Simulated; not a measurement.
Reaction (redistribution): `C=C[SiH2]Br` + `BOC[SiH](F)F` → `BOC[SiH2]Br` + `C=C[SiH](F)F`

Computed with an electronic-structure code on PBE0-D4/def2-TZVP structures; ΔE is electronic, products minus reactants. CCSD(T)/CBS adds triple-zeta CCSD(T) − MP2 to the extrapolated MP2 energy (def2 sets, frozen cores). Functionals use def2-TZVPP. B3LYP here is the variant with VWN-RPA as its local correlation; programs differ in this. For Br outer-core shells are correlated without core-valence functions, which leaves a few kJ/mol of doubt a bond. Scalar relativity is left out up to krypton. Each species was taken in one conformer, which may not be the lowest.

| level | ΔE (kJ/mol) | difference from CCSD(T)/CBS |
| --- | --- | --- |
| B3LYP-D4 | -4.9 | 0.6 |
| ωB97X-V | -5.3 | 0.2 |
| ωB97M-V | -5.5 | 0.0 |
| PBE | -2.8 | 2.7 |
| PBE0 | -3.2 | 2.3 |
| HF/def2-TZVPP | -2.0 | 3.5 |
| MP2/def2-TZVPP | -4.5 | 1.0 |
| SCS-MP2/def2-TZVPP | -3.9 | 1.6 |
| CCSD/def2-TZVPP | -4.7 | 0.8 |
| SCS-MP2/def2-QZVPP | -3.9 | 1.6 |
| CCSD(T)/CBS | -5.5 | 0 |

Largest T1 diagnostic among the species: 0.013.

CCSD(T)/CBS has its own doubt, a few kJ/mol and more with outer-core shells, so smaller differences from it don't rank the levels.

Wall times of runs on species here (9 to 11 atoms): PBE0-D4/def2-TZVPP single point (4 runs), 1.4 to 4.4 s each; PBE0-D4/def2-TZVP vibrational analysis (2 runs), 88 s to 3.5 min each. They ran on 2 to 4 threads of various AMD EPYC and Intel Xeon processors (where recorded). Some hosts were shared, and the program was a development build.
